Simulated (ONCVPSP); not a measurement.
**Cutoff test, calcium, ONCV**

```json
{
 "Element": "calcium",
 "Generator": "ONCVPSP 4.0.1",
 "Type": "optimised norm-conserving Vanderbilt (ONCV)",
 "Functional": "LDA (Perdew-Wang 92)",
 "Relativity": "scalar-relativistic",
 "Frozen core": "[Ne] 3s2",
 "Valence charge": "8",
 "Reference configuration": "3p6 4s1 (charge +1)",
 "Partial waves": "4s: rc 3.15 bohr, ncon 4, nbas 9, qcut 2.4 1/bohr, 2 projectors, debl 1 Ha; 3p: rc 1.50 bohr, ncon 4, nbas 8, qcut 11.5 1/bohr, 1 projector; d scattering state at 0.45 Ha: rc 2.55 bohr, ncon 5, nbas 10, qcut 4 1/bohr, 2 projectors, debl 2.9 Ha",
 "Local potential": "polynomial inside 0.95 bohr (lpopt 5, dvloc0 0 Ha)",
 "Core correction": "Teter function, fcfact 3, rcfact 1.7"
}
```

In the d channel the program set the typed energies aside and used -0.316, 2.584 Ha.

Q: For each optimised wave give the share of its norm inside rc, the residual kinetic energy above qcut (Ha) and the cutoffs (Ha) for errors of 10, 1, 0.1 and 0.01 mHa per electron.

A:

| wave | norm inside rc | residual KE | 10 mHa | 1 mHa | 0.1 mHa | 0.01 mHa |
| --- | --- | --- | --- | --- | --- | --- |
| 4s | 0.405 | 1.0e-04 | 1.3 | 2.2 | 3.0 | 12.8 |
| s projector 2 | 0.152 | 1.2e-03 | 2.3 | 2.9 | 6.0 | 19.3 |
| 3p | 0.721 | 5.6e-09 | 10.6 | 22.9 | 34.6 | 42.6 |
| d projector 1 | 0.758 | 1.7e-02 | 9.6 | 50.7 | 59.0 | 64.9 |
| d projector 2 | 0.192 | 3.3e-01 | 47.6 | 70.5 | 76.7 | 90.6 |

The occupied waves need 23 Ha and 35 Ha for 1 and 0.1 mHa. The cutoffs count occupied waves only; projector 2 of the d channel, the hardest unoccupied one, needs 70 Ha at the loose tolerance. Note: ghosts flagged at negative energy: s at -143.2 eV; no localised positive-energy state flagged. A true bound ghost makes a file unfit for plane-wave use.

Run time: the ONCVPSP run behind this needed 4 s on one thread (processor not recorded).
